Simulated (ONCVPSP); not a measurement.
## Building the ONCV potential for Pm (PBE, scalar-relativistic).

The input file (ONCVPSP 4.0.1):

```
# ATOM AND REFERENCE CONFIGURATION
# atsym  z   nc   nv     iexc    psfile
  Pm 61.00    9    4        4      upf
#
#   n    l    f
    1    0    2.00
    2    0    2.00
    2    1    6.00
    3    0    2.00
    3    1    6.00
    3    2   10.00
    4    0    2.00
    4    1    6.00
    4    2   10.00
    4    3    5.00
    5    0    2.00
    5    1    6.00
    6    0    2.00
#
# PSEUDOPOTENTIAL AND OPTIMIZATION
# lmax
    3
#
#   l,   rc,      ep,       ncon, nbas, qcut
    0    2.45    0.00    4    7    5.70
    1    1.55    0.00    4    8    5.10
    2    2.45    0.21    4    9    4.40
    3    1.70    0.00    5   10   10.70
#
# LOCAL POTENTIAL
# lloc, lpopt,  rc(5),   dvloc0
    4    5    1.10    1.00
#
# VANDERBILT-KLEINMAN-BYLANDER PROJECTORs
# l, nproj, debl
    0    3    2.90
    1    1    2.10
    2    1    3.80
    3    1    3.10
#
# MODEL CORE CHARGE
# icmod, fcfact, rcfact
    3    3.50    1.30
#
# LOG DERIVATIVE ANALYSIS
# epsh1, epsh2, depsh
   -3.00    5.00    0.02
#
# OUTPUT GRID
# rlmax, drl
    6.00    0.01
#
# TEST CONFIGURATIONS
# ncnf
    4
# nvcnf
#   n    l    f
    4
    4    3    5.00
    5    0    2.00
    5    1    6.00
    6    0    1.00
#
    4
    4    3    5.00
    5    0    2.00
    5    1    6.00
    6    0    0.00
#
    4
    4    3    4.00
    5    0    2.00
    5    1    6.00
    6    0    0.00
#
    5
    4    3    5.00
    5    0    2.00
    5    1    6.00
    6    0    1.00
    5    2    1.00
#
```

Command:

```bash
oncvpsp.x < Pm.dat > Pm.out
```

The program printed (shortened: citation, most of the input echo, consistency checks and plot data are left out):

```
[... start of the log left out ...]
    Total energies and differences
      AE_ref= -1.00205662D+04  AE_tst= -1.00203499D+04  dif=  2.16D-01
      PS_ref= -6.72468028D+01  PS_tst= -6.70309022D+01  dif=  2.16D-01
      PSP excitation error=  3.72D-04

Test configuration 2

   n   l     f        eae           eps        diff
   1   0  2.0000-1655.10355093
   2   0  2.0000 -269.49922822
   2   1  6.0000 -240.70831965
   3   0  2.0000  -59.14099417
   3   1  6.0000  -50.10211002
   3   2 10.0000  -37.71962602
   4   0  2.0000  -12.14207123
   4   1  6.0000   -9.17693705
   4   2 10.0000   -4.99040636
   4   3  5.0000   -0.55824822   -0.56000307   -1.75D-03
   5   0  2.0000   -2.02301919   -2.02239310    6.26D-04
   5   1  6.0000   -1.31466065   -1.31421305    4.48D-04

    Total energies and differences
      AE_ref= -1.00205662D+04  AE_tst= -1.00199479D+04  dif=  6.18D-01
      PS_ref= -6.72468028D+01  PS_tst= -6.66288310D+01  dif=  6.18D-01
      PSP excitation error=  3.64D-04

Test configuration 3

psatom: WARNING lschvkbb convergence error n,l,iter=   4   3   3
ea(ii),et,emin,emax -7.911659E-02 -8.702825E-02 -8.702825E-02 -8.702825E-02
run_config: WARNING for fully non-local PS atom, stg. 1
 WARNING no output for configuration 4

Test configuration 4

sratom123: lschfb convergence ERROR n,l,iter=   4   3   4
```

The run stopped because the all-electron bound-state solver failed for one shell.

The run took about 3.3 s on one core of a shared server CPU.
